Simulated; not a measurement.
Neutral actinium: order these configurations by energy. All-electron calculation, scalar-relativistic Kohn-Sham, BLYP, spin-polarised, spherical densities, finite nucleus; Fermi nuclear charge, rms radius of each element as measured or else 0.836 A^(1/3) + 0.57 fm. Program: a radial shooting solver on a logarithmic mesh with Libxc functionals. Open shells are filled with parallel spins first. [Rn] 6d1 7s1 7p1; [Rn] 6d1 7s2; [Rn] 6d2 7s1; [Rn] 7s2 7p1.

Answer. From the lowest, in eV above it: [Rn] 6d1 7s2 0.000; [Rn] 6d2 7s1 1.188; [Rn] 7s2 7p1 1.432; [Rn] 6d1 7s1 7p1 2.362.

Run times: 4 timed runs behind this took 0.36 to 4.1 s of wall time each, on one thread (processor not recorded).
